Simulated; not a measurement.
Reaction (substitution at a C–Al bond): `N=[CH][AlH][CH2][SiH3]` + `BO` → `BOC[SiH3]` + `N=[CH][AlH2]`

Calculated with an electronic-structure code (gas phase, PBE0-D4/def2-TZVP geometries, no zero-point term in ΔE). CCSD(T)/CBS is the MP2 limit (def2-TZVPP, def2-QZVPP) plus CCSD(T) − MP2 in def2-TZVPP, frozen cores. This one scheme is used for every species. Functionals use def2-TZVPP. Each species was taken in one conformer, which may not be the lowest.

`N=[CH][AlH][CH2][SiH3]`:

Z-matrix (Å, degrees):
```
C
Si 1 1.868
Al 1 1.946 2 113.5
H 1 1.096 2 108.3 3 122.2
H 1 1.097 2 107.6 3 -121.3
H 2 1.488 1 112.7 3 -178.8
H 2 1.490 1 110.0 3 60.4
H 2 1.490 1 110.3 3 -58.0
C 3 1.978 1 123.8 2 -82.5
H 3 1.590 1 123.2 2 96.5
N 9 1.277 3 121.3 1 179.5
H 9 1.099 3 124.6 1 -0.5
H 11 1.025 9 111.1 3 -0.0
```

`BO`:

Cartesian coordinates in Å:
```
B -0.210 0.320 -0.174
O 0.034 -0.648 0.731
H -1.192 0.982 -0.004
H 0.534 0.495 -1.101
H 0.833 -1.150 0.548
```

`BOC[SiH3]`:

```xyz
11

B    -0.818   -1.841   -0.557
O     0.170   -1.172    0.054
C     0.627    0.096   -0.405
Si    0.231    1.438    0.870
H    -1.136   -2.889   -0.078
H    -1.339   -1.383   -1.541
H     1.710    0.030   -0.554
H     0.174    0.341   -1.373
H    -1.242    1.524    1.052
H     0.874    1.118    2.169
H     0.748    2.737    0.363
```

`N=[CH][AlH2]`:

Z-matrix (Å, degrees):
```
C
Al 1 1.979
N 1 1.277 2 115.2
H 1 1.104 2 124.3 3 -179.7
H 2 1.590 1 119.4 3 178.1
H 2 1.580 1 118.7 3 -1.8
H 3 1.025 1 112.2 2 -179.7
```

Q: Is it downhill or uphill in electronic energy at CCSD(T)/CBS, and by how much? (Best estimate.)

A: The calculation gave: Uphill: ΔE = +1.32 eV.

Q: What do these levels give: B2PLYP, PBE, MP2/def2-TZVPP, CCSD/def2-TZVPP, HF/CBS(def2), MP2/CBS(def2)? (Estimate.)

A: The calculation gave: B2PLYP 1.25, PBE 1.28, MP2/def2-TZVPP 1.39, CCSD/def2-TZVPP 1.27, HF/CBS(def2) 1.12, MP2/CBS(def2) 1.42 eV.

Largest T1 diagnostic among the species: 0.014.

In def2-TZVPP, CCSD(T) changes the Hartree–Fock value by +0.17 eV (the triples alone add +0.02 eV) and MP2 changes it by +0.27 eV.

Wall-clock times of runs on species here (5 to 13 atoms): PBE0-D4/def2-TZVPP single point (4 runs), 0.65 to 4.4 s each on 2 to 4 threads; PBE0-D4/def2-TZVP relaxation (4 runs), 3.9 to 49 s each on 2 to 4 threads; MP2/def2-QZVPP single point (3 runs), 7.5 to 34 s each on 2 to 4 threads; CCSD(T)/def2-QZVPP single point, 37 s on 2 threads; PBE0-D4/def2-TZVP vibrational analysis (3 runs), 13 s to 2.8 min each on 2 threads; CCSD(T)/def2-TZVPP single point (4 runs), 2.5 s to 7.7 min each on 2 to 4 threads. They ran on various Arm Neoverse and Intel Xeon processors (where recorded). Some hosts were shared, and the program was a development build.
